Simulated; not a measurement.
Predict a relaxed structure of cis-[VBr2(ox)2]2- (VC₄Br₂O₈²⁻), charge -2, doublet, at PBE-D4/def2-SVP.


```xyz
15

Br   -1.1905    3.0421   -0.2565
Br    2.3650    2.2668   -0.0723
C    -1.6641   -0.6881   -1.4114
C    -0.5866   -0.2481   -2.4702
C     0.4921   -0.1789    2.4967
C     1.2569   -1.1524    1.5254
O    -1.4100   -0.1518   -0.2537
O    -2.5940   -1.4330   -1.7117
O    -0.5992   -0.5960   -3.6411
O     0.3026    0.5522   -1.9070
O     0.0073    0.8485    1.8202
O     0.3878   -0.3594    3.7003
O     1.7952   -2.1780    1.9354
O     1.2215   -0.6994    0.3064
V     0.2158    0.9755   -0.0605
```
Point group C2 (tolerance 0.1 Å). The metal has 6 neighbours: Br 2.51 Å, Br 2.51 Å, O 1.99 Å, O 1.90 Å, O 1.90 Å, O 1.99 Å. This is one stationary point.

A multiply charged anion in the gas phase is held together partly by the finite basis. The highest occupied level of the charge -2 doublet lies above zero (up to 2.21 eV). The electron is either unbound and held by the finite basis, or the level is raised by self-interaction error.

Run time: the PBE-D4/def2-SVP relaxation behind this (15 atoms in its input) took 37 s on one NVIDIA H100 GPU, with 2 threads of AMD EPYC 7R13. The host and GPU were shared with other jobs. The program was a development build.
